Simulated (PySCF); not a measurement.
B3LYP has the VWN-RPA correlation part, as in Gaussian. 

Calculation: B3LYP-D3(BJ)/def2-TZVP (PySCF).

```python
import json, numpy as np
from pyscf import gto, dft
from fastk import lowrank_exchange
atoms = """
Si     1.729846     0.029855     0.188367
C     -0.065325    -0.198809     0.583508
C     -0.994973    -0.876273    -0.475028
Si    -1.377911     0.897200    -0.138815
H      1.855001     0.557508    -1.193818
H      2.357722     0.991546     1.126709
H      2.482878    -1.249463     0.254699
H     -0.257071    -0.517676     1.604878
H     -1.654727    -1.650558    -0.101177
H     -0.530215    -1.148202    -1.416595
H     -2.550417     1.236743     0.684754
H     -0.994808     1.928133    -1.117481
"""
def scf(charge, spin, dm0=None):
    mol = gto.M(atom=atoms, basis='def2-tzvp', ecp={}, charge=charge, spin=spin, verbose=4, max_memory=1680)
    mf = dft.KS(mol, xc='b3lyp').density_fit(auxbasis="def2-universal-jkfit")
    mf.disp = 'd3bj'
    mf.grids.level = 3
    mf.conv_tol = 1e-8
    mf.max_cycle = 60
    mf.kernel(dm0)
    if not mf.converged:
        mf = mf.newton().run(mf.mo_coeff, mf.mo_occ).undo_soscf()
    return mf
mf = scf(0, 0)
lowrank_exchange(mf)  # same exchange matrices as the stock routine, built faster for response steps
e, occ = np.ravel(mf.mo_energy), np.ravel(mf.mo_occ)
ev = 27.211386245988
occupied, empty = np.sort(e[occ > 0]) * ev, np.sort(e[occ == 0]) * ev
print("highest occupied levels (eV):", np.round(occupied[-6:], 3))
print("lowest empty levels (eV):", np.round(empty[:6], 3))
res = dict(converged=bool(mf.converged), energy=mf.e_tot, dispersion=float(mf.get_dispersion()) if mf.do_disp() else 0.0, nlc=bool(mf.do_nlc()), nao=mf.mol.nao, cycles=mf.cycles,
           occupied=occupied[-8:].tolist(), empty=empty[:8].tolist(), dipole=mf.dip_moment().tolist(), s2=float(mf.spin_square()[0]),
           mulliken=mf.mulliken_pop(verbose=3)[1].tolist(), meta_lowdin=mf.mulliken_meta(verbose=3)[1].tolist())
mf.grids = dft.gen_grid.Grids(mf.mol).set(level=1).build()  # coarser grid for the response steps
res["stable_to_uks"] = bool(mf.stability(internal=False, external=True, return_status=True)[3])
json.dump(res, open("result.json", "w"))
```

Output (fastk is a local helper that only speeds up exchange builds; the second block of atomic charges is the meta-Löwdin one):

```
nuclear repulsion = 209.89125970249
number of shells = 80
number of NR pGTOs = 282
number of NR cGTOs = 184
basis = def2-tzvp
ecp = {}

******** <class 'pyscf.df.df_jk.DFRKS'> ********
method = DFRKS
initial guess = minao
damping factor = 0
level_shift factor = 0
DIIS = <class 'pyscf.scf.diis.CDIIS'>
diis_start_cycle = 1
diis_space = 8
diis_damp = 0
SCF conv_tol = 1e-08
SCF conv_tol_grad = None
SCF max_cycles = 60
direct_scf = False
XC library pyscf.dft.libxc version 7.1.2
    S. Lehtola, C. Steigemann, M. J. T. Oliveira, and M. A. L. Marques,  SoftwareX 7, 1–5 (2018)
XC functionals = b3lyp
    P. J. Stephens, F. J. Devlin, C. F. Chabalowski, and M. J. Frisch,  J. Phys. Chem. 98, 11623 (1994)
radial grids:
    Treutler-Ahlrichs [JCP 102, 346 (1995); DOI:10.1063/1.469408] (M4) radial grids

becke partition: Becke, JCP 88, 2547 (1988); DOI:10.1063/1.454033
grids dens level: 3
symmetrized grids: False
small_rho_cutoff = 0
Initial guess from minao.
tot grids = 145064
******** <class 'pyscf.df.df.DF'> ********
auxbasis = def2-universal-jkfit
Calc dispersion correction with DFTD3.
Parameters: xc=b3lyp, version=d3bj, atm=False
init E= -660.179957626749
  HOMO = -0.28609303493689  LUMO = -0.0490645764860531  gap/eV = 6.44987
cycle= 1 E= -660.021554996513  delta_E= 0.158  |g|= 0.475  |ddm|= 2.49
  HOMO = -0.19253639583663  LUMO = 0.0148099217059484  gap/eV = 5.64218
cycle= 2 E= -659.915748813712  delta_E= 0.106  |g|= 0.757  |ddm|= 0.915
  HOMO = -0.254724103209909  LUMO = -0.00709776203330748  gap/eV = 6.73826
cycle= 3 E= -660.078339338313  delta_E= -0.163  |g|= 0.0597  |ddm|= 0.64
  HOMO = -0.251022986722479  LUMO = -0.00765303119717586  gap/eV = 6.62243
cycle= 4 E= -660.079364496182  delta_E= -0.00103  |g|= 0.0142  |ddm|= 0.0652
  HOMO = -0.251588466116168  LUMO = -0.00720171010813786  gap/eV = 6.65010
cycle= 5 E= -660.079402616092  delta_E= -3.81e-05  |g|= 0.00733  |ddm|= 0.0154
  HOMO = -0.251789527241414  LUMO = -0.00721710717765944  gap/eV = 6.65515
cycle= 6 E= -660.079416214322  delta_E= -1.36e-05  |g|= 0.00102  |ddm|= 0.00548
  HOMO = -0.251790526024166  LUMO = -0.00721306926127596  gap/eV = 6.65529
cycle= 7 E= -660.079416470491  delta_E= -2.56e-07  |g|= 0.000296  |ddm|= 0.00105
  HOMO = -0.251760311817726  LUMO = -0.0071890705439337  gap/eV = 6.65512
cycle= 8 E= -660.079416493991  delta_E= -2.35e-08  |g|= 6.92e-05  |ddm|= 0.000316
  HOMO = -0.25176663310528  LUMO = -0.00719596868179195  gap/eV = 6.65511
cycle= 9 E= -660.079416495269  delta_E= -1.28e-09  |g|= 6.94e-06  |ddm|= 7.25e-05
  HOMO = -0.251765174913519  LUMO = -0.00719473778690372  gap/eV = 6.65510
Extra cycle  E= -660.079416495275  delta_E= -6.14e-12  |g|= 5.56e-06  |ddm|= 1.27e-05
converged SCF energy = -660.079416495275
highest occupied levels (eV): [-9.845 -9.588 -9.385 -9.042 -8.162 -6.851]
lowest empty levels (eV): [-0.196  0.457  0.89   1.194  1.332  1.515]
Calc dispersion correction with DFTD3.
Parameters: xc=b3lyp, version=d3bj, atm=False
Dipole moment(X, Y, Z, Debye): -1.01554, -0.05451,  0.21954
 ** Mulliken atomic charges  **
charge of    0Si =      0.24343
charge of    1C =     -0.25185
charge of    2C =     -0.32043
charge of    3Si =      0.22854
charge of    4H =     -0.06347
charge of    5H =     -0.06152
charge of    6H =     -0.06336
charge of    7H =      0.11256
charge of    8H =      0.11808
charge of    9H =      0.12003
charge of   10H =     -0.03557
charge of   11H =     -0.02644
 ** Mulliken atomic charges  **
charge of    0Si =      0.52663
charge of    1C =     -0.54551
charge of    2C =     -0.43157
charge of    3Si =      0.56247
charge of    4H =     -0.11213
charge of    5H =     -0.10732
charge of    6H =     -0.11214
charge of    7H =      0.13420
charge of    8H =      0.12920
charge of    9H =      0.12335
charge of   10H =     -0.08304
charge of   11H =     -0.08414
tot grids = 42960
rhf_real2complex: lowest eigs of H = [0.201547   0.22775491 0.24139492]
<class 'pyscf.df.df_jk.DFRKS'> wavefunction is stable in the real -> complex stability analysis
rhf_external: lowest eigs of H = [0.15087973 0.19943833 0.21635892]
<class 'pyscf.df.df_jk.DFRKS'> wavefunction is stable in the RHF/RKS -> UHF/UKS stability analysis
```

Cost: very roughly 70 core-seconds.
